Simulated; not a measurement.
Start from `NC[O][InH2]` and change one atom or group to get `CCOCN`.

PBE0-D4/def2-TZVP geometries, multiplicity 1. Each molecule was computed in one conformer, which needn't be the lowest.

Elements past krypton have def2 core potentials.

| property | `NC[O][InH2]` |
| --- | --- |
| HOMO energy (PBE/def2-TZVPP) / eV | -5.55 |
| size of the dipole moment (B3LYP/def2-TZVPP) / D | 1.94 |
| HOMO–LUMO gap (PBE/def2-TZVPP) / eV | 3.28 |
| LUMO energy (PBE/def2-TZVPP) / eV | -2.27 |
| LUMO energy (PBE0/def2-TZVPP) / eV | -1.59 |
| HOMO energy (ωB97M-V/def2-TZVPP) / eV | -9.33 |

Q: What does the change do to each property? (Best estimate.)

A: Computed: 
| property | `CCOCN` | shift |
| --- | --- | --- |
| HOMO energy (PBE/def2-TZVPP) / eV | -5.78 | -0.23 |
| size of the dipole moment (B3LYP/def2-TZVPP) / D | 0.83 | -1.11 |
| HOMO–LUMO gap (PBE/def2-TZVPP) / eV | 6.21 | 2.93 |
| LUMO energy (PBE/def2-TZVPP) / eV | 0.43 | 2.70 |
| LUMO energy (PBE0/def2-TZVPP) / eV | 1.25 | 2.84 |
| HOMO energy (ωB97M-V/def2-TZVPP) / eV | -9.81 | -0.48 |

With PBE0 the HOMO falls by 0.42 eV and the LUMO rises by 2.84 eV, so the gap widens by about 3.26 eV. PBE moves the HOMO by -0.23 eV and ωB97M-V by -0.48 eV. Dipoles are sizes alone; their direction can turn.

B3LYP here is the variant with VWN-RPA as its local correlation; programs differ in this.

Positive LUMOs are unbound, so they and the gaps depend on the basis.

Wall times of runs on species here (10 to 14 atoms): PBE0-D4/def2-TZVPP single point (2 runs), 2.6 to 3.2 s each; wB97M-V/def2-TZVPP single point (2 runs), 11 to 12 s each; PBE0-D4/def2-TZVP relaxation (2 runs), 19 to 84 s each. They ran on 4 threads of Arm Neoverse V1. The hosts were shared, so the times are rough. The program was a development build.
